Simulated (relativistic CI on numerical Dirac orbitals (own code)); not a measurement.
## Level scheme of Fr⁷³⁺

Computed by Dirac-Coulomb-Breit CI, separate exchange-only KLI orbitals for each configuration, model QED (radiative potential, 1s self-energy scaled to tabulated hydrogen-like ionisation energies), unscaled Slater integrals (own radial code, finite nucleus).

CI space (outside the closed core [Ne]): 3s2 3p2, 3s2 3p 3d, 3s 3p3, 3s2 3d2, 3p4, 3s 3p2 3d, 3p2 3d2, 3s 3p 3d2, 3p3 3d, 3s2 3d 4s, 3s2 3d 4p, 3s2 3p 4s, 3s 3p 3d 4s, 3p3 4s, 3s 3p 3d 4p, 3s2 3p 4p, 3p3 4p, 3s2 3p 4d, 3p2 3d 4s, 3s2 3p 4f, 3s 3p2 4s, 3p2 3d 4p, 3s 3p2 4p, 3s 3p2 4d, 3s 3p2 4f, 3s2 4s2, 3s2 3p 5s, 3s2 4s 4p, 3s2 3p 5p, 3s2 3p 5d, 3s2 3p 5f, 3s2 3p 5g, 3s2 4p2, 3s 3p 4s2, 3s 3p 4s 4p, 3s 3p2 5s. Levels of other configurations are missing.

```csv
No.,Configuration,Term,J,E (Ry),%,Lifetime (s)
41,3s 3p2(1D)<2D> 3d,3D,2,153.734,27,6.32e-14
42,3s 3p2(3P)<2P> 3d,3D,1,153.739,47,8.14e-14
43,3s 3p2(3P)<2P> 3d,3F,2,156.108,27,5.03e-14
44,3s 3p2(1D)<2D> 3d,3D,1,156.306,40,4.58e-14
45,3s 3p2(1D)<2D> 3d,3P,0,156.574,41,5.95e-14
46,3s2 3d2,3F,2,159.977,43,3.39e-14
47,3s 3p2(3P)<4P> 3d,5D,4,161.098,46,2.25e-11
48,3s2 3d2,3P,0,162.361,43,3.01e-14
49,3s 3p2(3P)<4P> 3d,3P,2,163.054,33,5.82e-13
50,3s 3p2(1D)<2D> 3d,3G,5,163.231,63,2.97e-11
51,3s 3p2(3P)<4P> 3d,3F,3,163.917,40,9.69e-13
52,3s 3p2(1D)<2D> 3d,3D,3,164.901,62,5.71e-13
53,3s 3p2(3P)<4P> 3d,3P,1,165.022,35,8.72e-13
54,3s 3p2(1D)<2D> 3d,3F,4,165.238,43,9.52e-13
55,3s 3p2(1D)<2D> 3d,1D,2,165.574,34,3.38e-13
56,3s 3p2(3P)<2P> 3d,3D,3,166.193,38,1.39e-13
57,3s 3p2(3P)<2P> 3d,3F,4,166.467,50,2.22e-13
58,3s 3p2(3P)<4P> 3d,3D,1,166.691,35,3.17e-13
59,3s 3p2(1D)<2D> 3d,3S,1,167.839,25,4.57e-13
60,3s 3p2(1D)<2D> 3d,3D,2,167.924,21,3.07e-13
61,3s 3p2(3P)<2P> 3d,1F,3,167.934,35,1.41e-13
62,3s 3p2(3P)<4P> 3d,3P,0,168.090,49,3.61e-13
63,3s 3p<3P°> 3d2(3F),5G°,2,168.168,20,1.52e-12
64,3s 3p2(3P)<2P> 3d,3D,2,168.838,34,8.17e-14
65,3p3(2P°) 3d,3P°,0,169.616,49,5.02e-13
66,3p3(2P°) 3d,3F°,3,170.150,18,4.07e-13
67,3s 3p<3P°> 3d2(3F),5G°,2,170.283,36,2.16e-13
68,3p3(2P°) 3d,3D°,1,170.304,31,2.73e-13
69,3s2 3d2,3F,3,171.463,70,5.67e-14
70,3s 3p<3P°> 3d2(3F),5G°,3,171.680,18,1.25e-13
71,3s2 3d2,1G,4,172.303,63,7.13e-14
72,3s2 3d2,3P,2,172.435,37,5.46e-14
73,3s2 3d2,3P,1,172.860,79,5.64e-14
74,3s 3p<3P°> 3d2(3P),5D°,0,174.312,39,6.72e-14
75,3s 3p<1P°> 3d2(3F),3D°,1,174.493,38,6.52e-14
76,3s 3p<3P°> 3d2(1S),3P°,1,175.106,28,7.55e-14
77,3s 3p<3P°> 3d2(3F),3D°,2,175.361,26,4.71e-14
78,3p3(2P°) 3d,3F°,4,182.304,40,3.64e-13
79,3s 3p<3P°> 3d2(3F),5G°,3,182.585,27,1.31e-12
80,3p3 3d,3D°,2,182.711,16,5.27e-13
81,3s2 3d2,3F,4,183.280,72,7.28e-13
82,3s 3p<3P°> 3d2(3P),5D°,1,183.546,35,1.13e-12
83,3s 3p<3P°> 3d2(3F),5G°,4,183.721,37,1.26e-12
84,3s 3p<3P°> 3d2(3P),5D°,2,183.985,18,3.25e-13
85,3s2 3d2,1D,2,184.232,46,6.32e-13
```

Energies count from the lowest computed level; ° marks odd parity; lifetimes are radiative, by E1, M1, E2, M2 decay to levels of this space only. Percentages are summed over parent terms; the parents shown are those of the largest component, closed shells are left out there, and <> holds an intermediate term.

The mean weight of the leading LS term, summed over parents, in these 45 levels is 39 %, and that of the leading jj configuration (from the same eigenvectors) 82 %, so jj coupling describes them better and the LS labels are nominal.

At this charge energies of transitions that change n are usually good to better than 1 %, and those within a shell (Δn = 0) to a few per cent.

LS names give the leading component of a level, which can be under half, so a name can repeat, a term be missing and a line seem to break the LS rules.

Timing: the calculation behind this took 2 s (wall time) on one thread (processor not recorded).
